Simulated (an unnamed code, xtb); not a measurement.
PBE against CCSD(T) for [SbH2]+, multiplicity 1. Each level is taken at its own relaxed geometries (xtb for GFN1-xTB, GFN2-xTB; the unnamed code for the rest; where no basis is named, def2-TZVP with def2 ECPs; correlated levels with the program's default frozen cores; DFT functionals carry a dispersion term only where D3 is named).

The structure compared is the lowest at CCSD(T) among those that both levels reach and that pass the checks made (modes over 15 cm⁻¹, clear bonding, no singlet with degenerate open orbitals and, where defined, T1 under 0.022 for singlets or 0.03 for open shells and <S²> within 0.1 of the pure value). Its geometry at CCSD(T):

```xyz
3

Sb     0.6645     0.0000     0.0000
H     -0.5306     0.0000     1.2102
H     -0.5306     0.0000    -1.2102
```
Charge +1, spin multiplicity 1.

```
quantity                               GFN1-xTB  GFN2-xTB    PBE  CCSD(T)  PBE − CCSD(T)
-------------------------------------  --------  --------  -----  -------  -------------
mean Sb–H bond (Å)                        1.677     1.711  1.726    1.701         +0.026
highest mode (cm⁻¹)                        1992      1643   1929     2024            -96
harmonic zero-point energy (kcal/mol)      6.83      5.77   6.67     7.00          -0.33
```

The ab initio and DFT runs are restricted. Only some starts were tried; other isomers or loose complexes may lie lower. Modes are matched by rank, not by symmetry. 

CCSD(T) is a level with limits of its own, so these are differences from it and not errors. Differences are taken before rounding.
CCSD(T): The log notes that the restricted HF determinant, a minimum among restricted ones, is lowered by spin polarisation, as is common in HF with low-lying triplets, stretched bonds or diradicals.
CCSD(T): Frozen orbitals beyond the core potentials: 4.
Bonds are judged by distance (1.2 times the sum of covalent radii, 1.32 for bridging hydrogen, 1.5 where pieces are held stiffly; atoms across a flat four-ring of two O, N, S or halogen bridges, and doubly bridged s-block atoms, are not joined).
